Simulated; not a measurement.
One start relaxed at several levels (unnamed code in def2-TZVP with def2 ECPs; PBE unrestricted, r2SCAN unrestricted, B3LYP (VWN5) unrestricted, PBE0 unrestricted): [SbCl2]+, multiplicity 1.

```xyz
3

Sb     0.6072    -0.0393     0.7834
Cl     1.0424     0.3036    -1.4895
Cl    -1.6495    -0.2643     0.7061
```
Charge +1, spin multiplicity 1.

Bonds are judged by distance (1.2 times the sum of covalent radii, 1.32 for bridging hydrogen, 1.5 where pieces are held stiffly; atoms across a flat four-ring of two O, N, S or halogen bridges, and doubly bridged s-block atoms, are not joined).

| level | first stationary point | lowering from it (kcal/mol) | final structure | point group | Cl–Sb bonds (Å) | lowest mode (cm⁻¹) | rough cost (core-s, shared machine) |
|---|---|---|---|---|---|---|---|
| PBE | minimum | 0.0 | same bonds, bent, 101° | C2v | 2.281 | 135 | 60 |
| r2SCAN | minimum | 0.0 | same bonds, bent, 100° | C2v | 2.261 | 144 | 100 |
| B3LYP (VWN5) | minimum | 0.0 | same bonds, bent, 101° | C2v | 2.276 | 140 | 90 |
| PBE0 | minimum | 0.0 | same bonds, bent, 100° | C2v | 2.252 | 145 | 80 |

No other multiplicity that converged ends lower. At the end point <S²> = 0.00. Spin–orbit coupling is left out, which matters for heavy atoms.
